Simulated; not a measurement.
The titanium ion Ti4+, 18 electrons, occupied as [Ne] 3s1 3p6 4s1 (not the ground configuration). All-electron calculation, non-relativistic Kohn-Sham, r2SCAN, spin-polarised, spherical densities, point nucleus; open shells are filled with parallel spins first; meta-GGA in the generalised Kohn-Sham scheme. Program: a radial shooting solver on a logarithmic mesh with Libxc functionals.

Radial electron density D(r) = 4 pi r^2 rho(r):

r (bohr)  D(r) (e/bohr)  spin D(r)
0.003821          1.102    0.00806
0.004343          1.392     0.0102
0.004936          1.752     0.0128
0.00561           2.197     0.0160
0.006377          2.744     0.0200
0.007247          3.411     0.0248
0.008237          4.219     0.0306
0.009362          5.187     0.0376
0.01064           6.335     0.0457
0.01209           7.679     0.0552
0.01374           9.227     0.0659
0.01562           10.98     0.0778
0.01775           12.92     0.0906
0.02018           15.02      0.104
0.02293           17.21      0.117
0.02607           19.40      0.128
0.02963           21.49      0.137
0.03367           23.34      0.142
0.03827           24.79      0.141
0.04349           25.71      0.133
0.04943           25.99      0.117
0.05618           25.60     0.0936
0.06386           24.59     0.0650
0.07258           23.16     0.0360
0.08249           21.60     0.0137
0.09375           20.31    0.00738
0.1066            19.66     0.0265
0.1211            19.94     0.0776
0.1387            21.31      0.167
0.1577            23.38      0.275
0.1792            25.64      0.381
0.2037            27.38      0.454
0.2315            27.88      0.463
0.2631            26.66      0.392
0.2991            23.69      0.252
0.3399            19.45     0.0930
0.3863            14.84   -0.00740
0.4391            10.84     0.0322
0.499             8.248      0.257
0.5672            7.290      0.637
0.6446            7.602       1.07
0.7326            8.388       1.42
0.8327            8.804       1.52
0.9464            8.356       1.36
1.076             7.043       1.04
1.222             5.254      0.706
1.389             3.509      0.499
1.579             2.183      0.461
1.795             1.376      0.536
2.04             0.9565      0.612
2.318            0.7181      0.601
2.635            0.5185      0.487
2.995            0.3269      0.320
3.404            0.1700      0.169
3.869           0.07039     0.0703
4.397           0.02258     0.0226
4.997          0.005466    0.00547
5.68          0.0009718   0.000972
6.455         0.0001228   0.000123

D(r) has 3 maxima, at r = 0.0490, 0.226, 0.833 bohr, and minima at 0.110, 0.581 bohr, inside which lie 2.15, 10.40 electrons.

Time and hardware: the calculation behind this took 0.13 s of wall time on one thread (processor not recorded).
